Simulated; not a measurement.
cyclo-(Cl2SnNMe)2 (C₂H₆Cl₄N₂Sn₂). The state is a singlet with charge 0. Geometry r2SCAN-D4/def2-SVP.

```xyz
16

Sn    1.3605   -0.1576    0.6371
Cl    3.3253   -0.1714   -0.6546
Cl    2.0933   -0.4233    2.8442
N    -0.1759   -1.3742    0.0558
C    -0.1908   -2.7831   -0.2837
Sn   -1.4099    0.1502   -0.5201
Cl   -3.5153    0.2004    0.5012
Cl   -1.8490    0.4034   -2.8162
N     0.0171    1.3499    0.3185
C     0.2060    2.7851    0.2475
H     0.2058   -3.0068   -1.2920
H     0.4008   -3.3616    0.4466
H    -1.2188   -3.1811   -0.2303
H    -0.7562    3.3074    0.3871
H     0.8629    3.1280    1.0654
H     0.6443    3.1346   -0.7064
```

In the def2 sets Sn takes a core potential; there is no spin–orbit coupling. Single mean-field runs in def2-TZVP are fitted with def2-universal-jkfit.

(1) Estimate the orbital energies around the gap (eV) with PBE-D4/def2-SVP, PBE-D4/def2-TZVP, r2SCAN-D4/def2-TZVP, r2SCANh-D4/def2-TZVP, PBE0-D4/def2-SVP.

Results:

(1) 
| orbital | PBE-D4/def2-SVP | PBE-D4/def2-TZVP | r2SCAN-D4/def2-TZVP | r2SCANh-D4/def2-TZVP | PBE0-D4/def2-SVP |
| --- | --- | --- | --- | --- | --- |
| HOMO−9 | -8.10 | -8.31 | -8.70 | -9.24 | -9.63 |
| HOMO−8 | -8.04 | -8.25 | -8.65 | -9.19 | -9.59 |
| HOMO−7 | -7.82 | -8.06 | -8.46 | -8.99 | -9.36 |
| HOMO−6 | -7.82 | -8.06 | -8.46 | -8.99 | -9.36 |
| HOMO−5 | -7.75 | -7.93 | -8.29 | -8.81 | -9.18 |
| HOMO−4 | -7.68 | -7.90 | -8.27 | -8.79 | -9.16 |
| HOMO−3 | -7.64 | -7.87 | -8.26 | -8.74 | -9.13 |
| HOMO−2 | -7.19 | -7.34 | -7.63 | -8.08 | -8.49 |
| HOMO−1 | -6.42 | -6.60 | -6.91 | -7.42 | -7.85 |
| HOMO | -5.56 | -5.80 | -6.10 | -6.60 | -7.00 |
| LUMO | -3.76 | -3.96 | -3.85 | -3.55 | -2.99 |
| LUMO+1 | -2.62 | -2.82 | -2.63 | -2.28 | -1.72 |
| LUMO+2 | -1.52 | -1.77 | -1.58 | -1.31 | -0.80 |
| LUMO+3 | -0.13 | -0.46 | -0.12 | 0.15 | 0.67 |
| LUMO+4 | 0.03 | -0.32 | 0.04 | 0.33 | 0.87 |
| LUMO+5 | 0.08 | -0.21 | 0.10 | 0.41 | 0.95 |

Wall times with 16 atoms in the input: r2SCANh-D4/def2-TZVP single point, 4.9 s on one NVIDIA H100 GPU, with 2 threads; PBE-D4/def2-SVP single point, 5.5 s on 2 threads; r2SCAN-D4/def2-TZVP single point, 6 s on one NVIDIA H100 GPU, with 2 threads; PBE-D4/def2-TZVP single point, 6.5 s on one NVIDIA H100 GPU, with 2 threads; PBE0-D4/def2-SVP single point, 10 s on 2 threads. They ran on 2 threads of AMD EPYC 7R13, plus one NVIDIA H100 GPU for 3 of the runs. This isn't a like-for-like benchmark. The hosts and some GPUs were shared, so the times are rough. The program was a development build.
